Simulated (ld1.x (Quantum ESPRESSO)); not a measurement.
## Building the TM potential for holmium (Ho) (PW91, fully relativistic).

The input file (ld1.x (Quantum ESPRESSO) 7.5):

```
&input
   title='Ho', zed=67., rel=2, dft='PW91', iswitch=3,
   config='[Xe] 4f11 5d0 6s1.75 6p0.25', rel_dist='average',
   nld=7, rlderiv=3.60, eminld=-6.0, emaxld=5.0, deld=0.02
 /
 &inputp
   pseudotype=2, tm=.true., lloc=1,
   nlcc=.true., new_core_ps=.true., rcore=0.90,
   file_pseudopw='Ho.UPF', file_wfcaegen='ae.wfc', file_wfcncgen='nc.wfc', file_beta='beta', file_chi='chi'
 /
4
5S  1  0   2.00   0.00  1.20  1.20  0.0
5D  3  2   0.00   0.00  3.30  3.30  0.0
4F  4  3  11.00   0.00  1.40  1.40  0.0
5P  2  1   6.00   0.00  1.70  1.70  0.0
 &test
   configts(1)='4f11 5s2 5p6 5d0 6s1.75 6p0.25'
 /
```

Command:

```bash
ld1.x < Ho.in > Ho.out
```

Output (shortened: banner, matrices, multipoles, cross overlaps and the repeated all-electron block are left out):

```
[... start of the log left out ...]
      Wfc   5D  rcut= 3.305  Using Troullier-Martins method

      Wfc   4F  rcut= 1.412  Using Troullier-Martins method

      Wfc   4F  rcut= 1.412  Using Troullier-Martins method

       Warning: n=3, l=1 expected 1 nodes, found 0
       Setting wfc to zero for this iteration
       (This warning will only be printed once per wavefunction)

     ------------------- End of pseudopotential generation -------------------

 state nlj           4           3   3.5000000000000000       not converged
     Computing logarithmic derivative in   3.58435

       Warning: n=4, l=3 expected 0 nodes, found 1
       Setting wfc to zero for this iteration
       (This warning will only be printed once per wavefunction)

       Warning: n=1, l=0 expected 0 nodes, found 1
       Setting wfc to zero for this iteration
       (This warning will only be printed once per wavefunction)

       Warning: n=2, l=1 expected 0 nodes, found 1
       Setting wfc to zero for this iteration
       (This warning will only be printed once per wavefunction)

     [... 2 repeated lines left out ...]
       (This warning will only be printed once per wavefunction)

 %%%%%%%%%%%%%%%%%%%%%%%%%%%%%%%%%%%%%%%%%%%%%%%%%%%%%%%%%%%%%%%%%%%%%%%%%%%%%%
     Error in routine run_pseudo (1):
     Errors in PS-KS equation
 %%%%%%%%%%%%%%%%%%%%%%%%%%%%%%%%%%%%%%%%%%%%%%%%%%%%%%%%%%%%%%%%%%%%%%%%%%%%%%

     stopping ...
```

The run stopped because the pseudo-atom solver did not find the valence states with the expected number of nodes, which is the usual sign of a ghost state.

The run took about 1.8 s on one core of a shared server CPU.
